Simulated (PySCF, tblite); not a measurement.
Isomers of C6H13O2P, one GFN2-xTB conformer each. Single-point energies are computed at PBE0/pcSseg-1 (PySCF, gas phase, no added dispersion term), electronic only.

```tsv
SMILES	GFN2-xTB relative energy (kJ/mol)
COC[P@](C)(=O)C1CC1	136.1
C=C[P@@](=O)(O)[C@H](C)CC	33.5
COC(=O)P(C)C(C)C	176.0
CCC[P@@](=O)(O)C1CC1	0.0
CCC[P@](C)(=O)C(C)=O	83.5
CO[C@@H]1CCC[P@H](=O)C1	27.8
CO[C@@H]1CCC[P@]1(C)=O	37.9
```

Conformers: `[CH3:1][O:2][CH2:3][P@:4]([CH3:5])(=[O:6])[CH:7]1[CH2:8][CH2:9]1` with C1–O2–C3–P4 74°, O2–C3–P4–C5 52°, C3–P4–C7–C8 160°; `[CH2:1]=[CH:2][P@@:3](=[O:4])([OH:5])[C@H:6]([CH3:7])[CH2:8][CH3:9]` with C1–C2–P3–O4 9°, C2–P3–O5–H -113°, C2–P3–C6–C7 174°, P3–C6–C8–C9 61°; `[CH3:1][O:2][C:3](=[O:4])[P:5]([CH3:6])[CH:7]([CH3:8])[CH3:9]` with C1–O2–C3–O4 1°, O2–C3–P5–C6 -45°, C3–P5–C7–C8 63°; `[CH3:1][CH2:2][CH2:3][P@@:4](=[O:5])([OH:6])[CH:7]1[CH2:8][CH2:9]1` with C1–C2–C3–P4 176°, C2–C3–P4–O5 -50°, C3–P4–O6–H -136°, C3–P4–C7–C8 158°; `[CH3:1][CH2:2][CH2:3][P@:4]([CH3:5])(=[O:6])[C:7]([CH3:8])=[O:9]` with C1–C2–C3–P4 174°, C2–C3–P4–C5 72°, C3–P4–C7–C8 124°; `[CH3:1][O:2][C@@H:3]1[CH2:4][CH2:5][CH2:6][P@H:7](=[O:8])[CH2:9]1` with C1–O2–C3–C4 -165°, O2–C3–C4–C5 171°, C3–C4–C5–C6 67°, C4–C5–C6–P7 -58°, C5–C6–P7–O8 174°; `[CH3:1][O:2][C@@H:3]1[CH2:4][CH2:5][CH2:6][P@:7]1([CH3:8])=[O:9]` with C1–O2–C3–C4 -175°, O2–C3–C4–C5 -158°, C3–C4–C5–C6 52°, C4–C5–C6–P7 -39°, C5–C6–P7–C8 -94°.

What does PBE0/pcSseg-1 give for the same structures?

| SMILES | PBE0/pcSseg-1 E (Eh) | PBE0/pcSseg-1 (kJ/mol) | GFN2-xTB (kJ/mol) | point group |
| --- | --- | --- | --- | --- |
| CCC[P@@](=O)(O)C1CC1 | -727.66752 | 0.0 | 0.0 | C1 |
| C=C[P@@](=O)(O)[C@H](C)CC | -727.66211 | 14.2 | 33.5 | C1 |
| CCC[P@](C)(=O)C(C)=O | -727.65687 | 28.0 | 83.5 | C1 |
| CO[C@@H]1CCC[P@]1(C)=O | -727.64429 | 61.0 | 37.9 | C1 |
| COC(=O)P(C)C(C)C | -727.64276 | 65.0 | 176.0 | C1 |
| CO[C@@H]1CCC[P@H](=O)C1 | -727.64221 | 66.5 | 27.8 | C1 |
| COC[P@](C)(=O)C1CC1 | -727.61204 | 145.7 | 136.1 | C1 |

Both levels put the same isomer lowest; measured from each level's own lowest isomer, the values differ by up to 111.0 kJ/mol (COC(=O)P(C)C(C)C: 176.0 against 65.0). As drawn, the lowest has an O–H bond, which the highest lacks. Neighbours about 10 kJ/mol apart or less (CO[C@@H]1CCC[P@]1(C)=O and COC(=O)P(C)C(C)C; COC(=O)P(C)C(C)C and CO[C@@H]1CCC[P@H](=O)C1) can change places with a better method, another conformer or zero-point energy.

Which frontier levels, dipoles and rotational constants go with these structures?

```
                   SMILES  HOMO (eV, PBE0/pcSseg-1)  LUMO (eV)  dipole (D)       A, B, C (MHz)
     CCC[P@@](=O)(O)C1CC1                     -7.76       1.14        2.36  2653, 790.9, 724.6
C=C[P@@](=O)(O)[C@H](C)CC                     -7.75      -0.68        2.32   1676, 1286, 955.0
     CCC[P@](C)(=O)C(C)=O                     -6.92      -1.30        1.39  2128, 800.6, 762.3
   CO[C@@H]1CCC[P@]1(C)=O                     -6.84       0.84        4.29   1728, 1368, 984.3
         COC(=O)P(C)C(C)C                     -6.76      -0.12        2.06  2450, 861.0, 771.2
  CO[C@@H]1CCC[P@H](=O)C1                     -7.36       0.92        3.96  2239, 946.6, 709.4
      COC[P@](C)(=O)C1CC1                     -6.85       0.99        2.80  2603, 866.3, 821.9
```

What happens when harmonic zero-point energies from GFN2-xTB frequencies are added?

```csv
SMILES,ZPE (kJ/mol),electronic (kJ/mol),with ZPE (kJ/mol)
CCC[P@@](=O)(O)C1CC1,478.7,0.0,0.0
C=C[P@@](=O)(O)[C@H](C)CC,474.9,14.2,10.4
CCC[P@](C)(=O)C(C)=O,471.3,28.0,20.6
CO[C@@H]1CCC[P@]1(C)=O,480.1,61.0,62.4
COC(=O)P(C)C(C)C,474.3,65.0,60.7
CO[C@@H]1CCC[P@H](=O)C1,480.4,66.5,68.2
COC[P@](C)(=O)C1CC1,473.4,145.7,140.4
```

The zero-point energies span 9.1 kJ/mol. The lowest isomer stays, but the order above it changes.

Wall time of the runs with 22 atoms in the input, where recorded: PBE0/pcSseg-1 NMR shielding in PySCF (7 runs), 45 s to 2.4 min each. They ran on one thread of Arm Neoverse V1 or Arm Neoverse V2 (where recorded). Each time covers all that its run computed. Some hosts were shared with other jobs.
